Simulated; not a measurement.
The ruthenium ion Ru3+, 41 electrons, occupied as [Kr] 4d4.75 4f0.25 (fractional occupations, a model configuration).

Method: scalar-relativistic Kohn-Sham, PBE, spin-polarised, spherical densities, finite nucleus; open shells are filled with parallel spins first (spin-orbit coupling, left out, can overturn this in heavy ions); Fermi nuclear charge, rms radius 4.4809 fm; computed with a radial shooting solver on a logarithmic mesh with Libxc functionals.

Energy parts (hartree):
part                        energy
total                  -4528.54035
kinetic                 4682.95898
electron-nucleus      -10868.99744
Hartree                 1789.90652
exchange-correlation    -132.40841

Orbitals (lengths in bohr, moments of r in powers of bohr; r(90%) holds 90 % of the orbital's charge):
| orbital | occ. | eigenvalue (hartree) | r(90%) |
|---|---|---|---|
| 1s up | 1 | -807.5325 | 0.0599 |
| 1s down | 1 | -807.5330 | 0.0599 |
| 2s up | 1 | -117.3054 | 0.225 |
| 2s down | 1 | -117.2767 | 0.225 |
| 2p up | 3 | -105.2030 | 0.207 |
| 2p down | 3 | -105.1815 | 0.207 |
| 3s up | 1 | -21.79112 | 0.594 |
| 3s down | 1 | -21.77671 | 0.594 |
| 3p up | 3 | -17.81572 | 0.608 |
| 3p down | 3 | -17.79923 | 0.607 |
| 3d up | 5 | -11.42347 | 0.611 |
| 3d down | 5 | -11.39737 | 0.611 |
| 4s up | 1 | -4.20377 | 1.47 |
| 4s down | 1 | -4.06600 | 1.46 |
| 4p up | 3 | -3.08955 | 1.63 |
| 4p down | 3 | -2.94275 | 1.63 |
| 4d up | 4.75 | -1.48799 | 2.18 |
| 4d down | 0 | -1.33737 | 2.22 |
| 4f up | 0.25 | -0.41319 | 5.99 |
| 5s up | 0 | -1.12071 | 3.56 |
| 5s down | 0 | -1.02008 | 3.59 |
| 5p up | 0 | -0.86360 | 4.16 |
| 5d up | 0 | -0.53161 | 5.79 |
| 5f up | 0 | -0.25112 | 10.7 |

The highest occupied level is 4f up at -11.243 eV. The configuration is held as typed, so some empty levels lie below it. The spin density at the nucleus is -4.570 e/bohr^3 (1s -0.051, 2s -1.488, 3s 0.699, 4s -3.729). The density falls to 0.001 e/bohr^3 at r = 3.35 bohr. Spin moment in Bohr magnetons: 5. The electron density at the nucleus is 1.125e+05 e/bohr^3 (large components only). Summed over all electrons, <r^2> = 29.63 bohr^2, which gives a Langevin (diamagnetic) susceptibility term of -23.5 x 10^-6 cm^3/mol.

Run time: the calculation behind this took 0.27 s of wall time on one thread (processor not recorded).
